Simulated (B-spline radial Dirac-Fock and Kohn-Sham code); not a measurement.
# Dipole and non-dipole photoemission parameters of Lr 4p1/2

System: neutral lawrencium in the configuration [Rn] 5f14 7s2 7p1; threshold 1957.1 eV (orbital energy of the model). The computed values come from an atomic code on a B-spline grid: Dirac-Hartree-Slater photoionisation with a Latter tail; cross sections with all multipoles, angular parameters from the dipole term and its interference with E2.

The run's input, task.json:

```json
{"items": [{
  "Z": 103,
  "q": 0,
  "cfg": [[1, 0, 2], [2, 0, 2], [2, 1, 6], [3, 0, 2], [3, 1, 6], [3, 2, 10], [4, 0, 2], [4, 1, 6], [4, 2, 10], [4, 3, 14], [5, 0, 2], [5, 1, 6], [5, 2, 10], [5, 3, 14], [6, 0, 2], [6, 1, 6], [7, 0, 2], [7, 1, 1]],
  "A": 266,
  "rrms": 5.9465,
  "do": "xps",
  "hv": [51.1, 55.9, 59.0, 65.7, 72.1, 76.0, 176.0, 177.0, 179.0, 188.0, 200, 231.0, 236.0, 285.0, 291.0, 300, 304.0, 400, 600, 977.0, 1190.0, 1486.9, 2000, 2560.0, 2900.0, 2984.4, 4000, 7240.0, 13500.0]
}]}
```

Command: `python xray2_run.py task.json out`

```csv
hν (eV),σ (kb),β,γ,δ
2000,12.2,-0.884,-0.854,0.355
2560,11.6,0.639,0.803,0.135
2900,11.1,0.960,1.010,0.063
2984.4,10.9,1.017,1.024,0.052
4000,?,?,?,?
7240,4.33,1.653,0.120,-0.021
13500,1.56,1.666,0.161,-0.014
```

Q: Give the values at 4000 eV.

A: σ = 8.77 kb, β = 1.400, γ = 0.808, δ = -0.007.
